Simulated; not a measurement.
Geometry (Å), basis def2-TZVP:
```xyz
5

Li    -1.10544    -0.64456    -0.93118
C      0.27006     0.15747     0.22749
H      0.85192    -0.59472     0.77580
H     -0.15467     0.82699     0.98666
H      0.99871     0.75661    -0.33384
```

Output of a run of the program:

```
WARN dft: RAYON_NUM_THREADS=1 ignored (pool sized by the plan → 1); use --threads N
Functional definition: HF
these checks for a lower state are left out or cut short: cluster_reference
integrals: 0.01 GiB planned
551 factors; integrals over basis functions are off by at most 3.4e-4 eV
mean field: 0.07 GiB planned
mean field evaluation 1: about -1277.2176 eV, gradient 3.3e1 eV
mean field evaluation 2: about -1277.2177 eV, gradient 3.3e1 eV
mean field evaluation 4: about -1279.8924 eV, gradient 1.7e0 eV
mean field evaluation 8: about -1279.9096 eV, gradient 1.4e-3 eV
mean field -1279.90959861 eV, -47.0358101951 hartree, gradient 1.2e-6 eV, S^2 0.000000; 0 other end points of the search recorded, 0 dependent functions left out
2 core orbitals not correlated
reference -1279.90959861 eV, -47.0358101951 hartree; 4, 4 occupied and 57, 57 virtual orbitals, 551 factors
densities: 0.08 GiB planned
second order -5.34579427 eV of doubles, -0.00000000 eV of singles
the calculation of the forces begins
relax step   1: F+E_penalty+E_count = -1285.25539288 eV  Δ(F+E_penalty+E_count) = +0.000e0 eV  max|allowed force component| = 8.706e-2 eV/Å  Δτ_max = 0.0000 Å  (41 SCF iters, accepted)
these checks for a lower state are left out or cut short: starts, cluster_reference, orbital_swaps, neighbouring_geometries, increment
integrals: 0.01 GiB planned
551 factors; integrals over basis functions are off by at most 3.5e-4 eV
mean field: 0.07 GiB planned
mean field evaluation 16: about -1279.9116 eV, gradient 3.9e-4 eV
mean field -1279.91087937 eV, -47.0358572622 hartree, gradient 1.7e-6 eV, S^2 0.000000; 0 other end points of the search recorded, 0 dependent functions left out
2 core orbitals not correlated
reference -1279.91087937 eV, -47.0358572622 hartree; 4, 4 occupied and 57, 57 virtual orbitals, 551 factors
densities: 0.08 GiB planned
second order -5.34565479 eV of doubles, -0.00000000 eV of singles
the calculation of the forces begins
relax step   2: F+E_penalty+E_count = -1285.25653417 eV  Δ(F+E_penalty+E_count) = -1.141e-3 eV  max|allowed force component| = 2.003e-2 eV/Å  Δτ_max = 0.0131 Å  (37 SCF iters, accepted)
these checks for a lower state are left out or cut short: starts, cluster_reference, orbital_swaps, neighbouring_geometries, increment
integrals: 0.01 GiB planned
551 factors; integrals over basis functions are off by at most 3.5e-4 eV
mean field: 0.07 GiB planned
mean field -1279.91095261 eV, -47.0358599537 hartree, gradient 9.5e-7 eV, S^2 0.000000; 0 other end points of the search recorded, 0 dependent functions left out
2 core orbitals not correlated
reference -1279.91095261 eV, -47.0358599537 hartree; 4, 4 occupied and 57, 57 virtual orbitals, 551 factors
densities: 0.08 GiB planned
second order -5.34561231 eV of doubles, -0.00000000 eV of singles
the calculation of the forces begins
mean field evaluation 32: about -1279.9117 eV, gradient 1.5e-2 eV
relax step   3: F+E_penalty+E_count = -1285.25656493 eV  Δ(F+E_penalty+E_count) = -3.076e-5 eV  max|allowed force component| = 6.120e-3 eV/Å  Δτ_max = 0.0018 Å  (29 SCF iters, accepted)
these checks for a lower state are left out or cut short: starts, cluster_reference, orbital_swaps, neighbouring_geometries, increment
integrals: 0.01 GiB planned
551 factors; integrals over basis functions are off by at most 3.5e-4 eV
mean field: 0.07 GiB planned
mean field -1279.91099296 eV, -47.0358614364 hartree, gradient 8.9e-6 eV, S^2 0.000000; 0 other end points of the search recorded, 0 dependent functions left out
2 core orbitals not correlated
reference -1279.91099296 eV, -47.0358614364 hartree; 4, 4 occupied and 57, 57 virtual orbitals, 551 factors
densities: 0.08 GiB planned
second order -5.34557390 eV of doubles, -0.00000000 eV of singles
the calculation of the forces begins
relax step   4: F+E_penalty+E_count = -1285.25656686 eV  Δ(F+E_penalty+E_count) = -1.935e-6 eV  max|allowed force component| = 1.418e-3 eV/Å  Δτ_max = 0.0003 Å  (24 SCF iters, accepted)
these checks for a lower state are left out or cut short: cluster_reference
integrals: 0.01 GiB planned
551 factors; integrals over basis functions are off by at most 3.5e-4 eV
mean field: 0.07 GiB planned
mean field -1279.91099296 eV, -47.0358614364 hartree, gradient 8.9e-6 eV, S^2 0.000000; 1 other end points of the search recorded, 0 dependent functions left out
2 core orbitals not correlated
reference -1279.91099296 eV, -47.0358614364 hartree; 4, 4 occupied and 57, 57 virtual orbitals, 551 factors
densities: 0.08 GiB planned
second order -5.34557390 eV of doubles, -0.00000000 eV of singles
the calculation of the forces begins
Total energy: -1285.25656686 eV, -47.2323076540 hartree
Atom 0 at    -1.115870    -0.650635    -0.939967 Å, force     0.000218     0.000127     0.000183 eV/Å
Atom 1 at     0.271170     0.158112     0.228423 Å, force     0.001418     0.000827     0.001195 eV/Å
Atom 2 at     0.854442    -0.591033     0.777803 Å, force    -0.000740     0.000311    -0.000663 eV/Å
Atom 3 at    -0.150096     0.827787     0.988236 Å, force    -0.000056    -0.000656    -0.000807 eV/Å
Atom 4 at     1.000932     0.757550    -0.329577 Å, force    -0.000840    -0.000609     0.000092 eV/Å
Dipole moment:    -0.849112    -0.495095    -0.715260 e Å
Checks for a lower state left out: cluster_reference
```

Question: Write an input that produces this run.

Answer: This is not unique; one that fits is 
Input:
```yaml
crystal:
  periodic: [false, false, false]
  atoms:
    - {symbol: Li, position_ang: [-1.10544332, -0.64455546, -0.93118323]}
    - {symbol: C, position_ang: [0.27006175, 0.15746604, 0.22748971]}
    - {symbol: H, position_ang: [0.85191820, -0.59472364, 0.77579538]}
    - {symbol: H, position_ang: [-0.15466566, 0.82698661, 0.98665647]}
    - {symbol: H, position_ang: [0.99870689, 0.75660719, -0.33384040]}
basis:
  gaussian:
    orbitals: def2-TZVP
magnetization: {spin_polarized: false}
correlation: {method: mp2, electrons: outside_noble_gas}
relax: {f_tol: 0.003, max_steps: 100}
```
